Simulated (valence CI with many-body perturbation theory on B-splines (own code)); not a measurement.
## Ds XXXVIII: E2, M1 decay

Calculated by valence CI with perturbative core correlation (CI+MBPT): five valence electrons over a frozen Dirac-Fock core [Xe] 4f14, radial functions for each j: 7 s, 7 p, 8 d, 6 f, 4 g, 1 h, with the one-electron correlation potential Σ1 (screened to all orders), the two-electron term Σ2, the three-electron term Σ3, Breit, model QED; selected single and double excitations, second order for the rest (own B-spline code, finite nucleus).

The last digits are not significant, and no measured levels were compared; by estimate large intervals hold to a few tenths of a per cent, small ones and those within an open d or f shell to about a per cent. The list stops below the first excitations out of the core. Only levels of the ground parity were solved; by the run's estimate the other parity begins above the list, which can be wrong where configurations are misplaced.

Lines 1 to 50 of 120 in falling wavelength, among levels below 1011000 cm⁻¹, chosen from the decays that carry over 1 % of a level's rate. Wavelengths and rates use the calculated energies. Electric multipoles are in the length gauge, E1 and E2 with the static RPA response of the core. Weak lines are less certain than strong ones. Lines between different terms over intervals too small for the method are left out, as are lines whose strength nearly cancels. The highest levels of a list are the least certain. Branching is blank where the lifetime is uncertain.

Levels are named by their leading jj configuration (3d3/2^4 stands for four electrons in 3d with j = 3/2), which in mixed levels can hold well under half, so a name can repeat and another be missing. Letters in brackets count levels of one name in rising energy.

```csv
λ vac (nm),Upper,Lower,Type,A (s⁻¹),Branch %
1357,(5d3/2^3 5d5/2^2) J=11/2,(5d3/2^3 5d5/2^2) J=7/2 [a],E2,4.83e-07,
890.0,(5d3/2^3 5d5/2^2) J=9/2,(5d3/2^3 5d5/2^2) J=11/2,M1,9.92e+00,1.4
537.5,(5d3/2^3 5d5/2^2) J=9/2,(5d3/2^3 5d5/2^2) J=7/2 [a],M1,5.31e+01,7.4
299.6,(5d3/2^3 5d5/2^2) J=1/2,(5d3/2^3 5d5/2^2) J=3/2 [a],M1,6.51e+02,26.1
266.6,(5d3/2^3 5d5/2^2) J=7/2 [b],(5d3/2^3 5d5/2^2) J=7/2 [a],M1,8.61e+01,1.1
178.0,(5d3/2^3 5d5/2^2) J=5/2 [b],(5d3/2^3 5d5/2^2) J=5/2 [a],M1,1.01e+03,10.8
127.2,(5d3/2^3 5d5/2^2) J=3/2 [b],(5d3/2^3 5d5/2^2) J=3/2 [a],M1,7.40e+02,2.2
89.68,(5d3/2^3 5d5/2^2) J=3/2 [b],(5d3/2^3 5d5/2^2) J=5/2 [a],M1,5.34e+02,1.6
49.41,(5d3/2^2 5d5/2^3) J=1/2 [a],(5d3/2^3 5d5/2^2) J=3/2 [b],M1,4.43e+04,6.8
47.91,(5d3/2^2 5d5/2^3) J=3/2 [a],(5d3/2^3 5d5/2^2) J=3/2 [b],M1,2.25e+04,2.7
47.52,(5d3/2^2 5d5/2^3) J=5/2 [b],(5d3/2^3 5d5/2^2) J=3/2 [b],M1,2.28e+04,4.7
44.37,(5d3/2 5d5/2^4) J=11/2,(5d3/2^2 5d5/2^3) J=9/2 [c],M1,8.66e+03,1.2
42.73,(5d3/2^2 5d5/2^3) J=5/2 [c],(5d3/2^3 5d5/2^2) J=3/2 [b],M1,1.24e+05,21.3
41.80,(5d3/2^2 5d5/2^3) J=9/2 [a],(5d3/2^3 5d5/2^2) J=7/2 [b],M1,4.83e+04,13.9
41.41,(5d3/2^2 5d5/2^3) J=7/2 [a],(5d3/2^3 5d5/2^2) J=5/2 [b],M1,8.34e+04,16.1
41.38,(5d3/2^2 5d5/2^3) J=5/2 [a],(5d3/2^3 5d5/2^2) J=3/2 [a],M1,2.48e+04,2.8
40.71,(5d3/2^2 5d5/2^3) J=5/2 [a],(5d3/2^3 5d5/2^2) J=7/2 [a],M1,5.41e+04,6.1
40.48,(5d3/2 5d5/2^4) J=3/2 [a],(5d3/2^2 5d5/2^3) J=1/2 [b],M1,2.48e+04,2.2
40.38,(5d3/2^2 5d5/2^3) J=1/2 [a],(5d3/2^3 5d5/2^2) J=1/2,M1,1.64e+05,25.2
40.20,(5d3/2^3 5d5/2^2) J=5/2 [a],(5d3/2^4 5d5/2) J=5/2,M1,4.65e+05,100.0
40.06,(5d3/2^2 5d5/2^3) J=1/2 [b],(5d3/2^3 5d5/2^2) J=3/2 [b],M1,1.72e+04,4.2
39.97,(5d3/2^2 5d5/2^3) J=7/2 [a],(5d3/2^3 5d5/2^2) J=9/2,M1,1.15e+05,22.2
39.38,(5d3/2^2 5d5/2^3) J=3/2 [a],(5d3/2^3 5d5/2^2) J=1/2,M1,4.41e+04,5.2
39.22,(5d3/2^2 5d5/2^3) J=11/2,(5d3/2^3 5d5/2^2) J=9/2,M1,5.09e+04,14.6
39.13,(5d3/2^2 5d5/2^3) J=5/2 [b],(5d3/2^3 5d5/2^2) J=7/2 [b],M1,5.27e+04,10.9
38.92,(5d3/2 5d5/2^4) J=7/2 [b],(5d3/2^2 5d5/2^3) J=9/2 [c],M1,1.18e+05,18.2
38.84,(5d3/2 5d5/2^4) J=7/2 [a],(5d3/2^2 5d5/2^3) J=5/2 [c],M1,8.88e+04,9.8
38.74,(5d3/2^2 5d5/2^3) J=9/2 [a],(5d3/2^3 5d5/2^2) J=9/2,M1,4.62e+03,1.3
38.69,(5d3/2 5d5/2^4) J=5/2 [a],(5d3/2^2 5d5/2^3) J=3/2 [a],M1,1.01e+05,7.8
38.52,(5d3/2 5d5/2^4) J=9/2,(5d3/2^2 5d5/2^3) J=7/2 [c],M1,6.75e+04,10.5
38.07,(5d3/2 5d5/2^4) J=3/2 [a],(5d3/2^2 5d5/2^3) J=5/2 [c],M1,9.31e+04,8.4
37.87,(5d3/2^2 5d5/2^3) J=3/2 [a],(5d3/2^3 5d5/2^2) J=5/2 [b],M1,1.45e+05,17.3
37.80,(5d3/2 5d5/2^4) J=7/2 [a],(5d3/2^2 5d5/2^3) J=9/2 [b],M1,7.75e+04,8.6
37.63,(5d3/2^2 5d5/2^3) J=5/2 [b],(5d3/2^3 5d5/2^2) J=5/2 [b],M1,1.70e+05,35.2
37.56,(5d3/2^2 5d5/2^3) J=11/2,(5d3/2^3 5d5/2^2) J=11/2,M1,2.96e+05,85.2
37.20,(5d3/2^2 5d5/2^3) J=7/2 [a],(5d3/2^3 5d5/2^2) J=7/2 [a],M1,1.87e+05,36.1
37.13,(5d3/2^2 5d5/2^3) J=9/2 [a],(5d3/2^3 5d5/2^2) J=11/2,M1,1.14e+05,32.9
37.03,(5d3/2 5d5/2^4) J=5/2 [b],(5d3/2^2 5d5/2^3) J=7/2 [c],M1,4.77e+04,6.8
36.76,(5d3/2^2 5d5/2^3) J=9/2 [b],(5d3/2^3 5d5/2^2) J=7/2 [b],M1,4.96e+04,9.2
36.75,(5d3/2 5d5/2^4) J=11/2,(5d3/2^2 5d5/2^3) J=9/2 [b],M1,6.76e+04,9.7
36.42,(5d3/2^2 5d5/2^3) J=5/2 [a],(5d3/2^3 5d5/2^2) J=5/2 [a],M1,8.09e+05,90.8
36.18,(5d3/2^2 5d5/2^3) J=7/2 [b],(5d3/2^3 5d5/2^2) J=7/2 [b],M1,5.78e+04,33.8
36.14,(5d3/2^2 5d5/2^3) J=9/2 [a],(5d3/2^3 5d5/2^2) J=7/2 [a],M1,1.79e+05,51.4
36.02,(5d3/2^3 5d5/2^2) J=7/2 [a],(5d3/2^4 5d5/2) J=5/2,M1,2.13e+05,99.5
35.83,(5d3/2^2 5d5/2^3) J=5/2 [c],(5d3/2^3 5d5/2^2) J=7/2 [b],M1,1.69e+05,29.0
35.76,(5d3/2^2 5d5/2^3) J=3/2 [b],(5d3/2^3 5d5/2^2) J=1/2,M1,2.85e+04,12.5
35.59,(5d3/2^2 5d5/2^3) J=1/2 [a],(5d3/2^3 5d5/2^2) J=3/2 [a],M1,4.40e+05,67.8
35.58,(5d3/2 5d5/2^4) J=5/2 [a],(5d3/2^2 5d5/2^3) J=7/2 [a],M1,2.10e+05,16.2
35.58,(5d3/2 5d5/2^4) J=7/2 [a],(5d3/2^2 5d5/2^3) J=5/2 [b],M1,1.43e+05,15.9
35.55,(5d3/2 5d5/2^4) J=9/2,(5d3/2^2 5d5/2^3) J=7/2 [b],M1,8.42e+04,13.1
```

Time and hardware: the run behind this took 5 min on one thread of Arm Neoverse V1. The host was shared, so the time is rough.
